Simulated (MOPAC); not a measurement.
MOPAC input (AM1):

```
AM1 1SCF CHARGE=2 GEO-OK AUX(PRECISION=9) THREADS=1
H2Sn

Sn    0.00019400 1   -0.00062600 1   -0.09401600 1
H     0.38164500 1    0.04041000 1    2.35103600 1
H    -0.39136600 1   -0.00913100 1    2.34976700 1
```

From the output:

```
                                                       MOPAC v23.2.5 Linux

          FINAL HEAT OF FORMATION =        448.58638 KCAL/MOL =    1876.88541 KJ/MOL

          COSMO AREA              =         89.17 SQUARE ANGSTROMS
          COSMO VOLUME            =         76.04 CUBIC ANGSTROMS

          IONIZATION POTENTIAL    =         19.334238 EV
          HOMO LUMO ENERGIES (EV) =        -19.334 -9.914
          NO. OF FILLED LEVELS    =          2
          MOLECULAR WEIGHT        =        120.7058         POINT GROUP:  C2v

          MOLECULAR DIMENSIONS (Angstroms)

            Atom       Atom       Distance
            H     2   Sn     1     2.47497
            H     3   Sn     1     0.76505
           Sn     1    H     2     0.00000

          SCF CALCULATIONS        =          1

   ATOM   CHEMICAL          X               Y               Z
  NUMBER   SYMBOL      (ANGSTROMS)     (ANGSTROMS)     (ANGSTROMS)

     1      Sn          0.00019400  *  -0.00062600  *  -0.09401600  *
     2       H          0.38164500  *   0.04041000  *   2.35103600  *
     3       H         -0.39136600  *  -0.00913100  *   2.34976700  *

                             CARTESIAN COORDINATES

   1   Sn        0.000194000    -0.000626000    -0.094016000
   2    H        0.381645000     0.040410000     2.351036000
   3    H       -0.391366000    -0.009131000     2.349767000

           Empirical Formula: H2 Sn  =     3 atoms

      MOLECULAR POINT GROUP   :   C2v

                  EIGENVALUES
 -25.56256 -19.33424  -9.91427  -9.87351  -9.27435  -6.02479

              NET ATOMIC CHARGES AND DIPOLE CONTRIBUTIONS

  ATOM NO.   TYPE          CHARGE      No. of ELECS.   s-Pop       p-Pop
    1         Sn           1.902396        2.0976     1.99970     0.09791
    2          H           0.048802        0.9512     0.95120
    3          H           0.048802        0.9512     0.95120
 DIPOLE           X         Y         Z       TOTAL
 POINT-CHG.    -0.002     0.005     0.754     0.754
 HYBRID        -0.001     0.002     0.245     0.246
 SUM           -0.002     0.007     0.999     0.999

          ATOMIC ORBITAL ELECTRON POPULATIONS

     Atom    s        px        py        pz
    1 Sn   1.99970   0.00000   0.00000   0.09790
    2  H   0.95120
    3  H   0.95120

 **********************
 *                    *
 * JOB ENDED NORMALLY *
 *                    *
 **********************

 == MOPAC DONE ==
```

The dipole moment of an ion depends on the origin.

The geometry given is a B3LYP-D3(BJ)/def2-TZVP minimum.
